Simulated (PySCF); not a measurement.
# Np⁵⁶⁺ (neptunium, charge +56) across methods

[Kr] 4d1, 2D determinant. All numbers are calculated (PySCF 2.14, scalar relativity by spin-free X2C-1e, in an even-tempered Gaussian basis (18 s from 8 bohr⁻², ratio 2.5; 14 p from 10 bohr⁻², ratio 2.5; 8 d from 10 bohr⁻², ratio 2.5; 4 f from 42 bohr⁻², ratio 2.7; 3 g from 63 bohr⁻², ratio 2.7)).

```json
{"method": "PBE0", "E (hartree)": "-26331.34", "mean ε 4p α (eV)": "-3710.7", "mean ε 4p β (eV)": "-3705.3", "mean ε 4d α (eV)": "-3350.8", "Σ⟨r²⟩ (bohr²)": "1.354", "⟨S²⟩": "0.750"}
{"method": "LDA", "E (hartree)": "-26314.81", "mean ε 4p α (eV)": "-3699.1", "mean ε 4p β (eV)": "-3695.3", "mean ε 4d α (eV)": "-3340.4", "Σ⟨r²⟩ (bohr²)": "1.355", "⟨S²⟩": "0.750"}
{"method": "PBE", "E (hartree)": "-26332.07", "mean ε 4p α (eV)": "-3699.6", "mean ε 4p β (eV)": "-3695.5", "mean ε 4d α (eV)": "-3341.5", "Σ⟨r²⟩ (bohr²)": "1.354", "⟨S²⟩": "0.750"}
{"method": "r2SCAN", "E (hartree)": "-26331.43", "mean ε 4p α (eV)": "-3703.6", "mean ε 4p β (eV)": "-3698.6", "mean ε 4d α (eV)": "-3342.5", "Σ⟨r²⟩ (bohr²)": "1.355", "⟨S²⟩": "0.750"}
{"method": "UHF", "E (hartree)": "-26327.02065", "mean ε 4p α (eV)": "-3742.0", "mean ε 4p β (eV)": "-3732.5", "mean ε 4d α (eV)": "-3377.0", "Σ⟨r²⟩ (bohr²)": "1.355", "⟨S²⟩": "0.750"}
```

Spin-orbit coupling, absent here, splits the open shell strongly.
